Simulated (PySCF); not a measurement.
Ga(H)2(Cl)(OH2) (ClGaH4O), SMILES O.[Cl][GaH2] (of its parts, which are bonded in the computed structure), neutral, multiplicity 1.

Geometry: ωB97X-D3(BJ)/def2-SVP.

Method: PySCF with CAM-B3LYP/def2-TZVPD.

The molecule is in vacuum.

- total energy = -2462.90417 hartree
- highest occupied level = -9.37 eV
- lowest empty level = -0.26 eV
- orbital gap = 9.11 eV
- dipole moment = 3.68 D
- quadrupole, principal values (traceless, Buckingham form, about the centre of nuclear charge) = -8.08, -3.28, 11.36 D·Å
- mean static polarisability = 53.6 bohr³ (7.94 Å³)
- polarisability, principal values = 49.3, 51.8, 59.6 bohr³
